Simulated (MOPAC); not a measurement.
Job for MOPAC: PM7 on BFH2 (SMILES BF), a point of a bond scan (R = 1.057 Å).

```
PM7 1SCF PRECISE CHARGE=0 THREADS=1
BFH2

B     -0.09665943 1    -0.34946881 1    -0.56788092 1
H     -1.20053317 1    -0.38394530 1    -1.01906350 1
H      0.84753501 1    -0.89230724 1    -1.05482534 1
F      0.05500547 1     0.19887038 1     0.32316101 1
```

It printed:

```
*******************************************************************************
 **                                                                           **
 **                              MOPAC v23.2.5                                **
 **                                                                           **
 *******************************************************************************
 ** MOPAC's Digital Object Identifier: https://doi.org/10.5281/zenodo.6511958 **
 **                                                                           **
 ** Please cite the open-source release paper for use of this MOPAC version:  **
 ** J. E. Moussa and J. J. P. Stewart (2026)                                  **
 ** MOPAC: An open-source semiempirical molecular orbital program             **
 ** J. Open Source Softw., 11(119), 8025, https://doi.org/10.21105/joss.08025 **
 *******************************************************************************

                              PM7 CALCULATION RESULTS

 *******************************************************************************
 *  PM7        - The PM7 Hamiltonian to be used
 *
 *
 *
 *                 CHARGE ON SYSTEM = 0
 *
 *
 *
 *  PRECISE    - TIGHTER CRITERIA TO BE USED
 *  1SCF       - DO 1 SCF AND THEN STOP
 *  THREADS=1  - MULTI-THREADING NOT USED
 *  T=         - A TIME OF 172800.0 SECONDS REQUESTED
 *  DUMP=N     - RESTART FILE WRITTEN EVERY 7200.0 SECONDS REQUESTED
 *******************************************************************************
PM7 1SCF PRECISE CHARGE=0 THREADS=1
 BFH2

   ATOM   CHEMICAL          X               Y               Z
  NUMBER   SYMBOL      (ANGSTROMS)     (ANGSTROMS)     (ANGSTROMS)

     1       B         -0.09665943  *  -0.34946881  *  -0.56788092  *
     2       H         -1.20053317  *  -0.38394530  *  -1.01906350  *
     3       H          0.84753501  *  -0.89230724  *  -1.05482534  *
     4       F          0.05500547  *   0.19887038  *   0.32316101  *



          CARTESIAN COORDINATES

    NO.       ATOM           X           Y           Z

     1         B         -0.0967     -0.3495     -0.5679
     2         H         -1.2005     -0.3839     -1.0191
     3         H          0.8475     -0.8923     -1.0548
     4         F          0.0550      0.1989      0.3232

 General Reference for PM7:
 "Optimization of Parameters for Semiempirical Methods VI: More Modifications to the
 NDDO Approximations and Re-optimization of Parameters", J. J. P. Stewart, J. Mol. Mod., 1:32, 19 (2013)
 https://link.springer.com/article/10.1007/s00894-012-1667-x

           Empirical Formula: H2 B F  =     4 atoms



      MOLECULAR POINT GROUP   :   C2v


      RHF CALCULATION, NO. OF DOUBLY OCCUPIED LEVELS = 6


 -------------------------------------------------------------------------------
 PM7 1SCF PRECISE CHARGE=0 THREADS=1
 BFH2



     1SCF WAS SPECIFIED, SO BFGS WAS NOT USED
     SCF FIELD WAS ACHIEVED


                              PM7 CALCULATION
                                                       MOPAC v23.2.5 Linux




          FINAL HEAT OF FORMATION =        -19.34048 KCAL/MOL =     -80.92057 KJ/MOL


          COSMO AREA              =         60.99 SQUARE ANGSTROMS
          COSMO VOLUME            =         43.22 CUBIC ANGSTROMS

          IONIZATION POTENTIAL    =         10.763501 EV
          HOMO LUMO ENERGIES (EV) =        -10.764  0.364
          NO. OF FILLED LEVELS    =          6
          MOLECULAR WEIGHT        =         31.8242         POINT GROUP:  C2v

          MOLECULAR DIMENSIONS (Angstroms)

            Atom       Atom       Distance
            H     3    H     2     2.11052
            F     4    H     2     1.61371
            B     1    H     2     0.00000


          SCF CALCULATIONS        =          1





   ATOM   CHEMICAL          X               Y               Z
  NUMBER   SYMBOL      (ANGSTROMS)     (ANGSTROMS)     (ANGSTROMS)

     1       B         -0.09665943  *  -0.34946881  *  -0.56788092  *
     2       H         -1.20053317  *  -0.38394530  *  -1.01906350  *
     3       H          0.84753501  *  -0.89230724  *  -1.05482534  *
     4       F          0.05500547  *   0.19887038  *   0.32316101  *

                             CARTESIAN COORDINATES

   1    B       -0.096659430    -0.349468810    -0.567880920
   2    H       -1.200533170    -0.383945300    -1.019063500
   3    H        0.847535010    -0.892307240    -1.054825340
   4    F        0.055005470     0.198870380     0.323161010


           Empirical Formula: H2 B F  =     4 atoms



      MOLECULAR POINT GROUP   :   C2v


                  EIGENVALUES
 -43.25428 -18.89980 -18.63200 -17.05805 -13.67537 -10.76350   0.36370   3.87521
   4.06431   6.02570


              NET ATOMIC CHARGES AND DIPOLE CONTRIBUTIONS

  ATOM NO.   TYPE          CHARGE      No. of ELECS.   s-Pop       p-Pop
    1          B           0.234383        2.7656     0.78584     1.97978
    2          H          -0.005538        1.0055     1.00554
    3          H          -0.005538        1.0055     1.00554
    4          F          -0.223307        7.2233     1.86765     5.35566
 DIPOLE           X         Y         Z       TOTAL
 POINT-CHG.    -0.158    -0.573    -0.931     1.104
 HYBRID         0.119     0.432     0.702     0.833
 SUM           -0.039    -0.141    -0.229     0.272


          ATOMIC ORBITAL ELECTRON POPULATIONS

     Atom    s        px        py        pz
    1  B   0.78584   1.04280   0.41115   0.52583
    2  H   1.00554
    3  H   1.00554
    4  F   1.86765   1.94795   1.72746   1.68025

 **********************
 *                    *
 * JOB ENDED NORMALLY *
 *                    *
 **********************




 == MOPAC DONE ==
```

The run finished.

Cost: around 0.020 core-seconds (rough).
